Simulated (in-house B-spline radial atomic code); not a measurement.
## Ionising Ra4+ with different functionals

Computed with a B-spline radial code for spherical atoms: four-component Dirac-Coulomb Hamiltonian, Fermi nucleus of rms radius 5.7211 fm, spin-restricted, spherical fractional occupations for the functionals, and exact exchange of hybrids averaged over the configuration. The ionisation energy is the difference of two self-consistent energies, [Xe] 4f14 5d10 6s2 6p4 → [Xe] 4f14 5d10 6s2 6p3, without Breit or QED terms; ε is the level of the shell that loses the electron (mean over j). The electron is taken from both j subshells in proportion to 2j + 1, so the result is a j average, not the step between ground levels.

| method | rung | ΔSCF (eV) | -ε(6p) (eV) |
| --- | --- | --- | --- |
| PBE0 | global hybrid | 56.06 | 51.93 |
| BHandHLYP | global hybrid | 55.96 | 53.32 |
| B97-1 | global hybrid | 55.96 | 51.59 |
| CAM-B3LYP | range-separated hybrid | 56.11 | 53.41 |

**Question.** Among the functionals, which spreads more, the ΔSCF values or the orbital energies?

**Answer.** The orbital energies: ΔSCF values span about 0.16 eV and the orbital energies 1.82 eV; here energy differences depend much less on the functional than eigenvalues do.

**Question.** How do they compare with the NIST value?

**Answer.** NIST lists 53 eV ± 1.9 (tabulated theory, ground level to ground level). Errors run from +3.06 to +3.21 eV; all lie within about twice that uncertainty, so the table can't rank the methods.

Time and hardware: 4 timed runs behind this took 6.3 to 21 s of wall time each, on one thread (processor not recorded).
